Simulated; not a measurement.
Results of a calculation; reference values are marked as such.
Q: Ac12+, configuration [Xe] 4f14 5d9. Level of theory: Dirac Kohn-Sham, exchange-only PBE, spin-unpolarised, spherical densities, finite nucleus; open shells fill j = l - 1/2 first; Fermi nuclear charge, rms radius 5.6697 fm (a radial shooting solver on a logarithmic mesh with Libxc functionals). Some entries of the table are withheld. Estimate them.

orbital  occ.  eigenvalue (eV)  <r> (bohr)
1s1/2       2              (1)     0.01434
2s1/2       2        -19869.92     0.05946
2p1/2       2        -19161.61     0.04832
2p3/2       4        -15911.68     0.05814
3s1/2       2        -5087.515      0.1546
3p1/2       2        -4762.344      0.1455
3p3/2       4        -4020.161      0.1632
3d3/2       4        -3493.102      0.1410
3d5/2       6        -3339.916      0.1463
4s1/2       2        -1396.099      0.3375
4p1/2       2        -1250.450      0.3363
4p3/2       4        -1060.041      0.3720
4d3/2       4              (2)      0.3705
4d5/2       6              (3)      0.3813
4f5/2       6        -480.7578      0.3748
4f7/2       8        -471.8245      0.3803
5s1/2       2        -433.2211      0.7086
5p1/2       2              (4)      0.7383
5p3/2       4              (5)      0.8119
5d3/2       4        -250.4944      0.9026
5d5/2       5        -243.6270      0.9259
6s1/2       0        -188.9185       1.394
6p1/2       0        -168.9605         (6)
6p3/2       0        -156.6069         (7)

A: 
(1) 1s1/2 eigenvalue (eV): -106940.9
(2) 4d3/2 eigenvalue (eV): -824.6344
(3) 4d5/2 eigenvalue (eV): -789.2793
(4) 5p1/2 eigenvalue (eV): -377.6778
(5) 5p3/2 eigenvalue (eV): -333.4347
(6) 6p1/2 <r> (bohr): 1.482
(7) 6p3/2 <r> (bohr): 1.593

The run behind this needed 0.15 s of wall time on one thread (processor not recorded).
